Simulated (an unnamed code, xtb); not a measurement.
One start, two levels: Ge2H6O2 (intended: SMILES [OH][GeH]([OH])[GeH3]), torsions set: H5-O1-Ge2-Ge4 = 180 deg, Ge4-Ge2-O3-H7 = -120 deg, O1-Ge2-Ge4-H8 = -60 deg.

```xyz
10

O      0.8301    -1.9241    -0.1760
Ge     0.1684    -0.4134     0.5166
O     -1.4494    -0.7329     1.2100
Ge    -0.0156     1.2374    -1.2064
H      0.8751    -2.5496     0.5903
H      1.1154     0.1050     1.6288
H     -1.3595    -0.4983     2.1678
H      1.3868     1.5126    -1.8065
H     -0.5894     2.5465    -0.6067
H     -0.9619     0.7167    -2.3181
```
Charge 0, spin multiplicity 1.

With GFN2-xTB as run in xtb 6.7.1 the first stationary point (minimum) lies 37.79 kJ/mol below the start; the intended bonds are there; point group C1.

### Question
What does PBE0/def2-TZVP, restricted (unnamed code) give from the same start?

### Answer
The same connectivity: the first stationary point (minimum) lies 13.30 kJ/mol below the start; the intended bonds are there; point group C1.
Bond lengths (Å): O1–Ge2 1.778, O1–H5 0.961, Ge2–O3 1.786, Ge2–Ge4 2.421, Ge2–H6 1.551, O3–H7 0.960, Ge4–H8 1.535, Ge4–H9 1.537, Ge4–H10 1.533; angles (°): Ge2–O1–H5 112.3, O1–Ge2–O3 107.1, O1–Ge2–Ge4 105.3, O1–Ge2–H6 110.1, O3–Ge2–Ge4 110.3, O3–Ge2–H6 106.7, Ge4–Ge2–H6 117.0, Ge2–O3–H7 112.4, Ge2–Ge4–H8 109.9, Ge2–Ge4–H9 109.2, Ge2–Ge4–H10 109.5, H8–Ge4–H9 109.0, H8–Ge4–H10 109.8, H9–Ge4–H10 109.5. PBE0: Another start of this set ends 4.93 kJ/mol lower at this level (same bonds; that end against this one: another conformation, Ge–Ge–O–H torsions 54/177° against 127/162°; C1). Bonds are judged by distance (1.2 times the sum of covalent radii, 1.32 for bridging hydrogen, 1.5 where pieces are held stiffly; atoms across a flat four-ring of two O, N, S or halogen bridges, and doubly bridged s-block atoms, are not joined).
